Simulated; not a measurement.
The gradient vanishes at this geometry of C3H7Si (charge +1), reached from a start meant as [C3H7Si]+.

```xyz
11

C     -0.1411     0.9047    -0.0810
C      1.2230     0.3550    -0.2583
Si     0.2820    -0.9675     0.6905
C     -1.2420     0.2145    -0.5360
H      0.0985    -0.8618     2.1350
H     -0.0081    -2.2083    -0.0223
H      1.4569    -0.0148    -1.2560
H      2.0238     0.9177     0.2060
H     -0.2922     1.6564     0.6923
H     -2.2365     0.4893    -0.2054
H     -1.1646    -0.4850    -1.3651
```
Charge +1, spin multiplicity 1.

Task: Minimum or saddle, according to frozen-core MP2/def2-TZVP, restricted as run?

Result: Minimum. Vibrational wavenumbers (cm⁻¹): 194, 382, 439, 493, 579, 650 (the lowest ones).
